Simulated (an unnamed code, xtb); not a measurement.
One start relaxed at several levels (xtb for GFN2-xTB, else the unnamed code in def2-TZVP with def2 ECPs; the unnamed code runs restricted): Sb2Br2, start arrangement: trans-bent.

```xyz
4

Sb    -0.4295    -0.9105    -0.9584
Sb     0.4295     0.9105     0.9584
Br    -0.7108    -3.4165    -0.3297
Br     0.7108     3.4165     0.3297
```
Charge 0, spin multiplicity 1.

Bonds are judged by distance (1.2 times the sum of covalent radii, 1.32 for bridging hydrogen, 1.5 where pieces are held stiffly; atoms across a flat four-ring of two O, N, S or halogen bridges, and doubly bridged s-block atoms, are not joined).

| level | first stationary point | lowering from it (kcal/mol) | final structure | point group | Br–Sb bonds (Å) | Sb–Sb bonds (Å) | lowest mode (cm⁻¹) | rough cost (core-s, shared machine) |
|---|---|---|---|---|---|---|---|---|
| GFN2-xTB | minimum | 0.0 | network as at the start; a trans-bent chain Br–Sb–Sb–Br | C2h | 2.570 | 2.714 | 38 | - |
| PBE0-D3(BJ) | minimum | 0.0 | network as at the start; a trans-bent chain Br–Sb–Sb–Br | C2h | 2.524 | 2.625 | 34 | 200 |

Spin–orbit coupling is left out, which matters for heavy atoms.
